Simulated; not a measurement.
The gradient vanishes at this geometry of IrH4.

```xyz
5

Ir    -0.2058     0.0029     0.2761
H      1.2964    -0.0090    -0.3379
H      0.3562     1.5305     0.1200
H     -1.7868     0.0082    -0.1993
H      0.3400    -1.5325     0.1410
```
Charge 0, spin multiplicity 4.

Question: A frequency calculation with B3LYP (VWN5)/def2-TZVP with def2 ECPs, unrestricted follows. What does it show?

Answer: Minimum. Harmonic wavenumbers (cm⁻¹): 320, 429, 716, 861, 874, 1830 (the lowest ones). At this level the state lies 38.7 kcal/mol above the end found at multiplicity 2. At this point <S²> = 3.75. Spin–orbit coupling is left out, which matters for heavy atoms.
